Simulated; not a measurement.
Results of a calculation; reference values are marked as such.
Kinetic energies: the exact non-interacting value of the Kohn-Sham orbitals and orbital-free approximations, as 100 (|E| - |E exact|)/|E exact|, negative where the magnitude is too small. Species: Cu22+ [He] 2s2 2p3; Am [Rn] 5f7 7s2; C3+ [He] 2s1. Level of theory: non-relativistic Kohn-Sham, PBE, spin-polarised, spherical densities, point nucleus (a radial shooting solver on a logarithmic mesh with Libxc functionals). Every spin shell is full or empty, so the densities are truly spherical. Functionals are evaluated on that one density, not self-consistently.

[
 {"functional": "exact (hartree)", "Cu22+": "1245.04", "Am": "27694.9", "C3+": "34.6755"},
 {"functional": "Thomas-Fermi", "Cu22+": "-8.04", "Am": "-4.35", "C3+": "-9.94"},
 {"functional": "von Weizsacker", "Cu22+": "-31.24", "Am": "-66.59", "C3+": "-5.49"},
 {"functional": "TF + vW", "Cu22+": "+60.72", "Am": "+29.06", "C3+": "+84.56"},
 {"functional": "TF + vW/9", "Cu22+": "-0.40", "Am": "-0.64", "C3+": "+0.56"},
 {"functional": "TF + vW/5", "Cu22+": "+5.71", "Am": "+2.33", "C3+": "+8.96"},
 {"functional": "LC94", "Cu22+": "+0.01", "Am": "+0.04", "C3+": "+0.37"},
 {"functional": "APBEK", "Cu22+": "+0.06", "Am": "+0.06", "C3+": "+0.32"},
 {"functional": "revAPBEK", "Cu22+": "+0.55", "Am": "+0.19", "C3+": "+1.15"},
 {"functional": "Perdew 92", "Cu22+": "-0.38", "Am": "-0.63", "C3+": "+0.58"},
 {"functional": "Thakkar", "Cu22+": "-0.14", "Am": "-0.81", "C3+": "+0.58"},
 {"functional": "Pearson", "Cu22+": "-2.54", "Am": "-0.77", "C3+": "-3.95"},
 {"functional": "LKT", "Cu22+": "+36.94", "Am": "+14.93", "C3+": "+55.87"},
 {"functional": "DePristo-Kress", "Cu22+": "-0.45", "Am": "-0.19", "C3+": "-0.11"},
 {"functional": "Ernzerhof", "Cu22+": "+0.85", "Am": "-0.45", "C3+": "+3.34"}
]

Time and hardware: 3 timed runs behind this took 0.05 to 0.23 s of wall time each, on one thread (processor not recorded).
